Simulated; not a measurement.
Consider the ligand exchange at the Si–O bond: `SCO[SiH2]S` + `BNC` → `BN(C)[SiH2]S` + `OCS`.

Isolated molecules relaxed with PBE0-D4/def2-TZVP; ΔE leaves out vibrations. CCSD(T)/CBS is the MP2 limit (def2-TZVPP, def2-QZVPP) plus CCSD(T) − MP2 in def2-TZVPP, frozen cores. DFT in def2-TZVPP. Each species was taken in one conformer, which may not be the lowest.

`SCO[SiH2]S`:

```xyz
11

S    -2.384   -0.082   -0.261
C    -0.937   -1.148   -0.067
O     0.194   -0.723   -0.779
Si    1.427    0.145   -0.130
S     0.816    1.979    0.774
H    -1.955    0.892    0.559
H    -1.245   -2.116   -0.464
H    -0.723   -1.264    1.000
H     2.057   -0.582    1.001
H     2.356    0.369   -1.255
H     0.394    2.531   -0.377
```

`BNC`:

Cartesian coordinates in Å:
```
B -1.217 -0.053 -0.707
N 0.148 0.031 -0.503
C 0.839 0.025 0.766
H -1.941 -0.141 0.244
H -1.635 -0.035 -1.829
H 0.761 0.105 -1.300
H 0.105 -0.059 1.568
H 1.531 -0.819 0.843
H 1.409 0.947 0.917
```

`BN(C)[SiH2]S`:

Z-matrix (Å, degrees):
```
C
N 1 1.461
H 1 1.095 2 111.2
H 1 1.090 2 109.6 3 120.0
H 1 1.095 2 111.2 3 -120.2
Si 2 1.752 1 112.9 3 62.9
B 2 1.396 1 121.4 3 -119.2
S 6 2.119 2 115.3 1 -172.8
H 6 1.485 2 108.7 1 -55.3
H 6 1.486 2 107.4 1 62.8
H 7 1.200 2 118.8 1 0.6
H 7 1.195 2 119.9 1 -179.1
H 8 1.344 6 94.9 2 -68.8
```

`OCS`:

Cartesian coordinates in Å:
```
O 1.059 0.083 -0.646
C -0.228 0.265 -0.112
S -0.245 -0.120 1.639
H 1.019 0.259 -1.592
H -0.553 1.312 -0.166
H -0.972 -0.354 -0.625
H -0.080 -1.446 1.502
```

```tsv
level	ΔE (kJ/mol)
PBE	72.4
HF/def2-TZVPP	77.7
```

Task: What does CCSD(T)/CBS give? (Estimate.)

Result: Computed: +69.9 kJ/mol. The listed levels differ from it by 2.5, 7.8 kJ/mol.

Largest T1 diagnostic among the species: 0.012.

In def2-TZVPP, CCSD(T) changes the Hartree–Fock value by −8.0 kJ/mol (the triples alone add −0.5 kJ/mol) and MP2 changes it by −8.0 kJ/mol.

CCSD(T)/CBS has its own doubt, a few kJ/mol and more with outer-core shells, so smaller differences from it don't rank the levels.

Wall-clock times of runs on species here (7 to 13 atoms): PBE0-D4/def2-TZVPP single point (4 runs), 0.85 to 4.8 s each; MP2/def2-QZVPP single point (4 runs), 4.6 to 45 s each; PBE0-D4/def2-TZVP relaxation (4 runs), 4.7 s to 2.9 min each; PBE0-D4/def2-TZVP vibrational analysis (2 runs), 28 to 35 s each; CCSD(T)/def2-TZVPP single point (4 runs), 10 s to 4.6 min each. They ran on 2 to 4 threads of various Arm Neoverse and Intel Xeon processors. The hosts were shared with other jobs. The program was a development build.
